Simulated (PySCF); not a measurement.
A PySCF script (with the pyscf-properties extension) for the NMR shieldings of `[H][Ge]([H])([CH3])[O]C(C)C`, C4H12GeO, on a PBE0-D3(BJ)/def2-SVP geometry:

```python
import basis_set_exchange as bse
import numpy as np
from pyscf import gto, dft
from pyscf.prop import nmr

atoms = """
Ge    0.373927    1.623689    0.452038
H     0.477306    1.601030    1.994377
H     1.793521    1.690379   -0.161904
C    -0.784831    3.048529   -0.163198
H    -1.793522    2.913099    0.252292
H    -0.851919    3.029817   -1.260049
H    -0.399597    4.027745    0.156461
O    -0.390648    0.120003   -0.133664
C     0.327106   -1.089483   -0.249380
C    -0.430852   -1.974970   -1.220597
C     0.512073   -1.749835    1.108725
H     1.333049   -0.888610   -0.677222
H    -1.432447   -2.199388   -0.822049
H     0.100028   -2.923451   -1.393558
H    -0.556011   -1.459755   -2.183877
H     1.088675   -1.105680    1.791146
H    -0.469910   -1.938900    1.570423
H     1.047723   -2.707289    1.017755
"""
names = {"Ge": "pcSseg-2", "H": "pcSseg-1", "C": "pcSseg-1", "O": "pcSseg-1"}
basis = {el: gto.basis.parse(bse.get_basis(n, elements=[el], fmt="nwchem")) for el, n in names.items()}
mol = gto.M(atom=atoms, basis=basis, charge=0, verbose=0)
mf = dft.RKS(mol, xc="PBE")
mf.grids.level = 2
mf.grids.alignment = dft.numint.BLKSIZE   # the property module wants whole blocks of grid points
mf.conv_tol = 1e-9
mf.kernel()

calc = nmr.RKS(mf)   # GIAO
sigma = calc.kernel()   # uncoupled for a functional without exact exchange
for i, s in enumerate(sigma):   # ppm
    print("%2d %-2s %9.2f" % (i, mol.atom_pure_symbol(i), np.trace(s) / 3))
```

**Question.** What does it print?

**Answer.** 
```
 0 Ge   1273.86
 1 H      25.63
 2 H      26.01
 3 C     182.12
 4 H      30.43
 5 H      30.50
 6 H      31.01
 7 O     248.97
 8 C     105.08
 9 C     151.89
10 C     153.41
11 H      27.28
12 H      30.08
13 H      30.22
14 H      29.78
15 H      29.76
16 H      30.25
17 H      30.19
```

These numbers come from an equivalent density-fitted implementation of the same equations, which agrees with the script to about 0.01 ppm for H and up to a few tenths of a ppm for heavy atoms, so last digits may differ.

**Question.** Turn these shieldings into chemical shifts. Chemical shifts δ = σref − σ; TMS for 1H (σref 31.20), 13C (σref 180.03); 17O (σref 334.63) vs H2O, all at this level.

**Answer.** Averaging equivalent atoms: H 1/2: 5.38; H 11: 3.92; H 12/13/14/15/16/17: 1.15; H 4/5/6: 0.55; C 8: 75.0; C 9/10: 27.4; C 3: -2.1; O 7: 85.7 ppm. No reference was computed at this level for Ge. Experimental scales use liquid or dissolved standards, which lie at an offset from isolated H2O (liquid H2O: subtract about 36 ppm).

Relativistic effects, spin–orbit coupling among them, are left out; they matter for Ge and for the light atoms bonded to it.

Size and cost of the density-fitted run: 208 basis functions, 98 s wall time on 1 thread of an AMD EPYC, shared host; peak memory 1.1 GiB.
